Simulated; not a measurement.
Relaxation path of SiCl2(OH)2 (start shape: tetrahedral). Level of theory: B3LYP (VWN5)-D3(BJ)/def2-TZVP, restricted.

```xyz
7

Si     0.1081     0.0000     0.3841
Cl     0.1081     0.0000     2.6041
Cl     2.2012     0.0000    -0.3559
O     -0.7615     1.5063    -0.2308
H     -0.4472     1.8410    -1.0853
O     -0.7615    -1.5063    -0.2308
H     -0.4472    -1.8410    -1.0853
```
Charge 0, spin multiplicity 1.

Energy above the end point at the optimiser's evaluations (trial steps that it rejected included):

```
evaluation | kcal/mol
        1 | ############################## 39.93
        2 | ####### 9.96
        3 | ### 3.40
        4 |  0.37
        5 |  0.22
        6 |  0.06
        7 |  0.02
        8 |  0.01
        9 |  0.00
       10 |  0.00
       11 |  0.00
       12 |  0.00
```

Distances along the way (Å):

| evaluation | Si1–O4 | Si1–O6 | Si1–Cl2 |
|---|---|---|---|
| 1 | 1.84 | 1.84 | 2.22 |
| 3 | 1.60 | 1.60 | 1.97 |
| 5 | 1.63 | 1.63 | 2.03 |
| 7 | 1.63 | 1.63 | 2.03 |
| 9 | 1.62 | 1.62 | 2.03 |
| 12 | 1.62 | 1.62 | 2.03 |

Outcome: the intended bonds are there, in a shape that is tetrahedral; first-order saddle, 214i cm⁻¹ (Cs). The symmetry of the start probably held the run here. Following the imaginary mode down leads 1.36 kcal/mol lower, to a minimum (same bonds, tetrahedral; C1).
